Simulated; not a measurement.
Input (RI-MP2/def2-TZVPP):
A basis named .json is the Basis Set Exchange file of that set.

Input:
```yaml
crystal:
  periodic: [false, false, false]
  atoms:
    - {symbol: Sb, position_ang: [0.28375404, 0.11655380, 0.10060683]}
    - {symbol: F, position_ang: [-0.91931721, 0.71699329, -1.17294688]}
    - {symbol: F, position_ang: [-0.68862232, -1.37746481, 0.60284152]}
basis:
  gaussian:
    orbitals: def2-TZVPP
    fitting: {mean_field: def2-universal-jkfit, correlation: def2-TZVPP-RIFIT.json}
total_charge: 1
magnetization: {spin_polarized: false}
correlation: {method: mp2, electrons: outside_noble_gas}
```

Output:

```
Functional definition: HF
integrals: 0.04 GiB planned
372 factors; integrals over basis functions are off by at most 1.6e0 eV
336 factors; integrals over basis functions are off by at most 5.5e-1 eV
mean field: 0.22 GiB planned
mean field evaluation 1: about -11907.8921 eV, gradient 7.9e1 eV
mean field evaluation 2: about -11910.4721 eV, gradient 7.3e1 eV
mean field evaluation 4: about -11917.7305 eV, gradient 1.1e0 eV
mean field evaluation 8: about -11917.7386 eV, gradient 2.4e-6 eV
mean field -11917.73856783 eV, -437.9688142343 hartree, gradient 2.4e-6 eV, S^2 0.000000; 0 other end points of the search recorded, 0 dependent functions left out
11 core orbitals not correlated
reference -11917.73856783 eV, -437.9688142343 hartree; 9, 9 occupied and 92, 92 virtual orbitals, 336 factors
second order -16.44914983 eV of doubles, -0.00000000 eV of singles
Total energy: -11934.18771766 eV, -438.5733093410 hartree
```
